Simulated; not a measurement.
```yaml
crystal:
  periodic: [false, false, false]
  atoms:
    - {symbol: Cr, position_ang: [0.442220, -0.002101, 0.443872]}
    - {symbol: C, position_ang: [0.336299, -0.085973, 2.436673]}
    - {symbol: N, position_ang: [0.111220, -0.102677, 3.586179]}
    - {symbol: C, position_ang: [2.435792, 0.072494, 0.345725]}
    - {symbol: N, position_ang: [3.586225, 0.084053, 0.125110]}
    - {symbol: N, position_ang: [-1.710983, 0.230882, 0.514444]}
    - {symbol: C, position_ang: [-1.976274, 1.615223, 0.996814]}
    - {symbol: C, position_ang: [-1.025530, 2.567603, 0.296505]}
    - {symbol: N, position_ang: [0.358770, 2.088836, 0.515849]}
    - {symbol: H, position_ang: [-2.211781, 0.069930, -0.365012]}
    - {symbol: H, position_ang: [-2.102715, -0.435298, 1.187006]}
    - {symbol: H, position_ang: [-3.024440, 1.912316, 0.831301]}
    - {symbol: H, position_ang: [-1.788830, 1.621694, 2.082114]}
    - {symbol: H, position_ang: [-1.215035, 2.577236, -0.790834]}
    - {symbol: H, position_ang: [-1.168223, 3.598603, 0.660093]}
    - {symbol: H, position_ang: [0.671419, 2.303464, 1.470285]}
    - {symbol: H, position_ang: [1.030891, 2.554558, -0.100632]}
    - {symbol: N, position_ang: [0.504484, -2.092942, 0.350573]}
    - {symbol: C, position_ang: [0.288103, -2.564009, -1.036831]}
    - {symbol: C, position_ang: [0.996411, -1.610373, -1.980362]}
    - {symbol: N, position_ang: [0.519566, -0.225065, -1.710130]}
    - {symbol: H, position_ang: [1.456693, -2.313645, 0.665785]}
    - {symbol: H, position_ang: [-0.116761, -2.558916, 1.018113]}
    - {symbol: H, position_ang: [0.647423, -3.595999, -1.183140]}
    - {symbol: H, position_ang: [-0.798551, -2.567654, -1.230432]}
    - {symbol: H, position_ang: [2.080964, -1.622861, -1.788950]}
    - {symbol: H, position_ang: [0.833377, -1.901607, -3.030561]}
    - {symbol: H, position_ang: [-0.357336, -0.057607, -2.213272]}
    - {symbol: H, position_ang: [1.196610, 0.439826, -2.096294]}
basis:
  gaussian: {orbitals: aug-cc-pVDZ, fitting: {mean_field: def2-universal-jkfit}}
total_charge: 1
magnetization: {spin_polarized: false, initial_magnetization: 3}
hamiltonian: {xc: {name: wB97X-V}}
output: {forces: true}
```

```sh
$ dft run in.yaml --threads 2 --pin off --events-out ev --progress --plain --max-ram 32768MiB --backend cuda --devices 0, --max-vram 18GiB
```

Shortened log:

```
Functional definition: wB97X-V
1464 factors; integrals over basis functions are off by at most 2.2e-1 eV
1464 factors; integrals over basis functions are off by at most 7.6e-4 eV
mean field evaluation 1: about -43817.3507 eV, gradient 9.0e1 eV
mean field evaluation 2: about -43817.3712 eV, gradient 9.0e1 eV
mean field evaluation 4: about -43835.5940 eV, gradient 1.3e1 eV
mean field evaluation 8: about -43835.9798 eV, gradient 3.5e-1 eV
mean field evaluation 16: about -43835.9802 eV, gradient 5.8e-4 eV
mean field evaluation 32: about -43637.8324 eV, gradient 1.9e2 eV
mean field -43835.98019679 eV, -1610.9425591375 hartree, gradient 6.4e-5 eV, S^2 3.750000; 0 other end points of the search recorded, 0 dependent functions left out
reference -43835.98019194 eV, -1610.9425589591 hartree; 60, 57 occupied and 419, 422 virtual orbitals, 1464 factors
Total energy: -43835.98019194 eV, -1610.9425589591 hartree
Atom 0 at     0.442220    -0.002101     0.443872 Å, force    -0.352297     0.001778    -0.353694 eV/Å
Atom 1 at     0.336299    -0.085973     2.436673 Å, force    -0.125798    -0.013773     0.981657 eV/Å
Atom 2 at     0.111220    -0.102677     3.586179 Å, force     0.088875     0.002585    -0.613301 eV/Å
Atom 3 at     2.435792     0.072494     0.345725 Å, force     0.982011     0.008913    -0.121915 eV/Å
Atom 4 at     3.586225     0.084053     0.125110 Å, force    -0.613525     0.000581     0.086457 eV/Å
Atom 5 at    -1.710983     0.230882     0.514444 Å, force    -0.037287    -0.294744    -0.131129 eV/Å
Atom 6 at    -1.976274     1.615223     0.996814 Å, force    -0.214001     0.093357     0.274458 eV/Å
Atom 7 at    -1.025530     2.567603     0.296505 Å, force    -0.093241     0.308509    -0.182186 eV/Å
Atom 8 at     0.358770     2.088836     0.515849 Å, force     0.318602    -0.016350     0.081341 eV/Å
Atom 9 at    -2.211781     0.069930    -0.365012 Å, force     0.058135     0.047057     0.159566 eV/Å
Atom 10 at    -2.102715    -0.435298     1.187006 Å, force     0.035740     0.126241    -0.082158 eV/Å
Atom 11 at    -3.024440     1.912316     0.831301 Å, force     0.108282    -0.042156    -0.023368 eV/Å
Atom 12 at    -1.788830     1.621694     2.082114 Å, force    -0.008545    -0.008758    -0.103805 eV/Å
Atom 13 at    -1.215035     2.577236    -0.790834 Å, force     0.031770    -0.026949     0.083195 eV/Å
Atom 14 at    -1.168223     3.598603     0.660093 Å, force     0.023377    -0.120146    -0.003579 eV/Å
Atom 15 at     0.671419     2.303464     1.470285 Å, force    -0.077354     0.029487    -0.147165 eV/Å
Atom 16 at     1.030891     2.554558    -0.100632 Å, force    -0.141744    -0.036012     0.092198 eV/Å
Atom 17 at     0.504484    -2.092942     0.350573 Å, force     0.080359     0.014493     0.319024 eV/Å
Atom 18 at     0.288103    -2.564009    -1.036831 Å, force    -0.183210    -0.307332    -0.095441 eV/Å
Atom 19 at     0.996411    -1.610373    -1.980362 Å, force     0.274655    -0.093397    -0.213394 eV/Å
Atom 20 at     0.519566    -0.225065    -1.710130 Å, force    -0.129635     0.295487    -0.036653 eV/Å
Atom 21 at     1.456693    -2.313645     0.665785 Å, force    -0.147127    -0.028362    -0.078113 eV/Å
Atom 22 at    -0.116761    -2.558916     1.018113 Å, force     0.092854     0.036174    -0.141128 eV/Å
Atom 23 at     0.647423    -3.595999    -1.183140 Å, force    -0.003178     0.120052     0.023962 eV/Å
Atom 24 at    -0.798551    -2.567654    -1.230432 Å, force     0.083221     0.026454     0.032201 eV/Å
Atom 25 at     2.080964    -1.622861    -1.788950 Å, force    -0.103726     0.009252    -0.008900 eV/Å
Atom 26 at     0.833377    -1.901607    -3.030561 Å, force    -0.023544     0.041747     0.108467 eV/Å
Atom 27 at    -0.357336    -0.057607    -2.213272 Å, force     0.159170    -0.048103     0.058467 eV/Å
Atom 28 at     1.196610     0.439826    -2.096294 Å, force    -0.082838    -0.126084     0.034938 eV/Å
Dipole moment:    -1.769082     0.008876    -1.775666 e Å
```

Run time 48 s (2 threads of AMD EPYC 7R13 on a shared host and a share (18 GiB) of an NVIDIA H100 80GB HBM3), peak host memory 1.4 GiB.

With spin_polarized false and unpaired electrons the run is restricted open-shell.

The dipole of an ion depends on the origin.
